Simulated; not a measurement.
Reactions of `CO[SiH]([SiH3])S`.

Gas-phase electronic energies from the program, PBE0-D4/def2-TZVP geometries. CCSD(T)/CBS adds triple-zeta CCSD(T) − MP2 to the extrapolated MP2 energy (def2 sets, frozen cores). This one scheme is used for every species. DFT in def2-TZVPP. B3LYP here is the variant with VWN-RPA as its local correlation; programs differ in this. def2 core potentials past Kr. For Sn outer-core shells are correlated without core-valence functions, which leaves a few kJ/mol of doubt a bond. Each species was taken in one conformer, which may not be the lowest.

```csv
reaction,r2SCAN-D4 (eV),B3LYP-D4 (eV),PBE-D4 (eV),PBE0-D4 (eV),CCSD(T)/CBS(def2) (eV)
`CO[SiH]([SiH3])S` + `[OH][SnH]([F])[F]` → `[F][SnH]([F])[O][SiH3]` + `CO[SiH2]S`,-0.85,-0.89,-0.61,-0.73,-0.96
`CO[SiH]([SiH3])S` + `CC(C)(C)O` → `COC(C)(C)C` + `O[SiH]([SiH3])S`,0.03,0.05,0.04,0.04,0.03
`CO[SiH]([SiH3])S` + `BC(C)F` → `BC(F)C[SiH3]` + `CO[SiH2]S`,0.18,0.22,0.27,0.25,0.16
`CO[SiH]([SiH3])S` + `N=C(N)O` → `N=C(N)O[SiH3]` + `CO[SiH2]S`,-0.68,-0.72,-0.49,-0.56,-0.75
`CO[SiH]([SiH3])S` + `CC[Si]S` → `CC[Si]SC` + `O[SiH]([SiH3])S`,-0.35,-0.30,-0.37,-0.35,-0.36
`CO[SiH]([SiH3])S` + `OC[SiH2]S` → `[SiH3]OC[SiH2]S` + `CO[SiH2]S`,-0.76,-0.81,-0.57,-0.64,-0.82
`CO[SiH]([SiH3])S` + `OC[SiH2]O` → `OC[SiH2]O[SiH3]` + `CO[SiH2]S`,-0.96,-1.04,-0.72,-0.85,-1.05
```

Largest T1 diagnostic: 0.015, for `[OH][SnH]([F])[F]`.

Wall times of runs on species here: PBE0-D4/def2-TZVP vibrational analysis (14 runs), 42 s to 10 min each. They ran on 2 to 4 threads of various AMD EPYC, Arm Neoverse and Intel Xeon processors (where recorded), plus one NVIDIA H100 GPU for one of the runs. Some shared hosts and GPUs; development build.
